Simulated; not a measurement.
```yaml
crystal:
  periodic: [false, false, false]
  atoms:
    - {symbol: B, position_ang: [-2.055177, 0.830948, 0.643708]}
    - {symbol: C, position_ang: [-1.150396, -0.464444, 0.231617]}
    - {symbol: C, position_ang: [0.104273, -0.411263, -0.079851]}
    - {symbol: Ga, position_ang: [0.897776, -2.097943, -0.699963]}
    - {symbol: Ge, position_ang: [1.181496, 1.250084, 0.071840]}
    - {symbol: H, position_ang: [-3.213696, 0.712194, 0.648623]}
    - {symbol: H, position_ang: [-1.498476, 1.896941, 0.803793]}
    - {symbol: H, position_ang: [-1.660887, -1.402930, 0.241876]}
    - {symbol: H, position_ang: [2.320359, -2.097039, -1.412493]}
    - {symbol: H, position_ang: [0.112089, -3.406986, -0.458691]}
    - {symbol: H, position_ang: [1.163664, 1.971359, 1.426433]}
    - {symbol: H, position_ang: [2.660671, 0.829825, -0.143375]}
    - {symbol: H, position_ang: [0.814533, 2.243623, -1.006153]}
basis:
  gaussian: {orbitals: ANO-RCC-VTZP}
total_charge: -1
magnetization: {spin_polarized: true, initial_magnetization: 1}
hamiltonian: {xc: {name: HF}}
correlation: {method: mp2, frozen_orbitals: {B: 9}}
scf: {lower_state_search: off}
```

```sh
$ dft run in.yaml --threads 4 --pin off --events-out ev --progress --plain --max-ram 10444MiB
```

Task: How does the program answer? (Estimate.)

Result: the program gave: The input was rejected before any iteration.
```
Functional definition: HF
Error: "frozen_orbitals" has no count for C
```
